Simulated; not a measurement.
Trial structure: Cl2H4OSi2 (intended: SMILES Cl[SiH2]O[SiH2]Cl), positions of O3 and Cl5 exchanged.

```xyz
9

Cl     3.2590    -0.4596     0.3479
Si     1.2825     0.2286     0.3148
O     -2.1746    -0.6979     1.3570
Si    -1.3008    -0.2846    -0.5033
Cl     0.3086    -0.8956    -0.5517
H      0.8054     0.3575     1.7012
H      1.2514     1.5429    -0.3470
H     -1.3407     1.1633    -0.7721
H     -2.0907    -0.9547    -1.5467
```
Charge 0, spin multiplicity 1.

### Question
Where does a relaxation with PBE0/def2-TZVP, restricted as run take it?

### Answer
After 38 energy evaluations the energy has fallen by 12.65 eV and the intended bonds are there. Against the start: No longer counted as bonds: Si2–Cl5 (1.72 → 4.20 Å). Newly counted as bonds: Si2–O3 (3.73 → 1.63 Å). The end point (C1): very flat minimum (lowest mode 10i cm⁻¹; its symmetry is not resolved).

Final geometry:
```xyz
9

Cl     2.7579    -0.0949     0.2316
Si     1.0050     0.4221     1.1500
O     -0.2652    -0.2264     0.3692
Si    -1.2159    -0.3564    -0.9436
Cl    -0.2575    -1.3900    -2.4249
H      1.0267    -0.1228     2.5209
H      0.9084     1.8975     1.1288
H     -1.5379     0.9871    -1.4709
H     -2.4214    -1.1162    -0.5610
```

Another start of this set ends 0.026 eV lower at this level (same bonds; that end against this one: another conformation, Cl–Si–O–Si torsions 49/50°, of like sign, against 65/74°, of opposite sign; that end is nearly C2). Bonds are judged by distance (1.2 times the sum of covalent radii, 1.32 for bridging hydrogen, 1.5 where pieces are held stiffly; atoms across a flat four-ring of two O, N, S or halogen bridges, and doubly bridged s-block atoms, are not joined).
